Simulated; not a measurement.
Reactions of `CC(=S)CF`.

Gas-phase electronic energies from the program, PBE0-D4/def2-TZVP geometries. CCSD(T)/CBS adds triple-zeta CCSD(T) − MP2 to the extrapolated MP2 energy (def2 sets, frozen cores). This one scheme is used for every species. DFT in def2-TZVPP. Elements past krypton have def2 core potentials. For I outer-core shells are correlated without core-valence functions, which leaves a few kJ/mol of doubt a bond. Each species was taken in one conformer, which may not be the lowest.

| reaction | HF/CBS(def2) (kJ/mol) | MP2/CBS(def2) (kJ/mol) | ωB97M-V (kJ/mol) | CCSD(T)/CBS(def2) (kJ/mol) |
| --- | --- | --- | --- | --- |
| `CC(=S)CF` + HI → `CC(=S)CI` + H–F | -13 | -75 | -33 | -56 |
| `CC(=S)CF` + `N=CO` → `O/C=N/CF` + `CC=S` | 9 | 21 | 18 | 18 |
| `CC(=S)CF` + `FBS` → `FBSCF` + `CC=S` | 30 | 31 | 31 | 30 |
| `CC(=S)CF` + `O[SiH2]O` → `CC(=S)O[SiH2]O` + `CF` | 13 | 22 | 16 | 21 |

Largest T1 diagnostic: 0.016, for `CC=S`.

Wall times of runs on species here: PBE0-D4/def2-TZVP vibrational analysis (11 runs), 1.2 s to 4 min each. They ran on 2 to 4 threads of various AMD EPYC and Arm Neoverse processors (where recorded). Some shared hosts; development build.
